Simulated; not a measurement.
Geometry (Å), basis def2-TZVP:
```xyz
2

K      0.00000     0.00000    -1.30366
S      0.00000     0.00000     1.54809
```

Output of a run of the program:

```
Functional definition: r2SCAN
integrals: 0.02 GiB planned
586 factors; their error is unknown
mean field: 0.23 GiB planned
mean field evaluation 1: about -27156.6647 eV, gradient 1.6e1 eV
mean field evaluation 2: about -27144.9018 eV, gradient 3.8e1 eV
mean field evaluation 4: about -27158.4736 eV, gradient 1.5e0 eV
mean field evaluation 8: about -27158.4866 eV, gradient 3.3e-2 eV
mean field evaluation 16: about -27158.4708 eV, gradient 3.4e-5 eV
mean field evaluation 32: about -27157.8559 eV, gradient 6.5e0 eV
mean field -27158.47080448 eV, -998.0553933918 hartree, gradient 6.9e-6 eV, S^2 0.757120; 6 other end points of the search recorded, 0 dependent functions left out
the calculation of the forces begins
reference -27158.47083005 eV, -998.0553943317 hartree; 18, 17 occupied and 52, 53 virtual orbitals, 586 factors
relax step   1: F+E_penalty+E_count = -27158.47080448 eV  Δ(F+E_penalty+E_count) = +0.000e0 eV  max|allowed force component| = 1.679e-2 eV/Å  Δτ_max = 0.0000 Å  (161 SCF iters, accepted)
these checks for a lower state are left out or cut short: starts, cluster_reference, orbital_swaps, neighbouring_geometries, increment
integrals: 0.02 GiB planned
586 factors; their error is unknown
mean field: 0.23 GiB planned
mean field evaluation 64: about -27158.4708 eV, gradient 1.9e-5 eV
mean field -27158.47083354 eV, -998.0553944600 hartree, gradient 1.5e-5 eV, S^2 0.757115; 0 other end points of the search recorded, 0 dependent functions left out
the calculation of the forces begins
reference -27158.47085913 eV, -998.0553954002 hartree; 18, 17 occupied and 52, 53 virtual orbitals, 586 factors
relax step   2: F+E_penalty+E_count = -27158.47083354 eV  Δ(F+E_penalty+E_count) = -2.907e-5 eV  max|allowed force component| = 6.877e-3 eV/Å  Δτ_max = 0.0012 Å  (39 SCF iters, accepted)
these checks for a lower state are left out or cut short: starts, cluster_reference, orbital_swaps, neighbouring_geometries, increment
integrals: 0.02 GiB planned
586 factors; their error is unknown
mean field: 0.23 GiB planned
mean field -27158.47083937 eV, -998.0553946741 hartree, gradient 9.1e-6 eV, S^2 0.757112; 0 other end points of the search recorded, 0 dependent functions left out
the calculation of the forces begins
reference -27158.47086496 eV, -998.0553956145 hartree; 18, 17 occupied and 52, 53 virtual orbitals, 586 factors
relax step   3: F+E_penalty+E_count = -27158.47083937 eV  Δ(F+E_penalty+E_count) = -5.827e-6 eV  max|allowed force component| = 4.479e-5 eV/Å  Δτ_max = 0.0009 Å  (39 SCF iters, accepted)
integrals: 0.02 GiB planned
586 factors; their error is unknown
mean field: 0.23 GiB planned
mean field evaluation 96: about -27158.4708 eV, gradient 3.4e-5 eV
mean field evaluation 128: about -27158.3235 eV, gradient 1.6e0 eV
mean field -27158.47083937 eV, -998.0553946741 hartree, gradient 9.1e-6 eV, S^2 0.757112; 7 other end points of the search recorded, 0 dependent functions left out
the calculation of the forces begins
reference -27158.47086496 eV, -998.0553956145 hartree; 18, 17 occupied and 52, 53 virtual orbitals, 586 factors
Total energy: -27158.47086496 eV, -998.0553956145 hartree
Atom 0 at     0.000000     0.000000    -1.301575 Å, force     0.000000     0.000000    -0.000045 eV/Å
Atom 1 at    -0.000000    -0.000000     1.546011 Å, force    -0.000000     0.000000     0.000045 eV/Å
Dipole moment:    -0.000000    -0.000000    -2.151937 e Å
```

### Question
Write an input that produces this run.

### Answer
One answer among several that fit: 
Input:
```yaml
crystal:
  periodic: [false, false, false]
  atoms:
    - {symbol: K, position_ang: [-0.00000000, -0.00000000, -1.30365535]}
    - {symbol: S, position_ang: [0.00000000, 0.00000000, 1.54809072]}
basis:
  gaussian:
    orbitals: def2-TZVP
hamiltonian:
  xc: {name: r2SCAN}
magnetization: {spin_polarized: true, initial_magnetization: 1}
relax: {f_tol: 0.003, max_steps: 100}
```
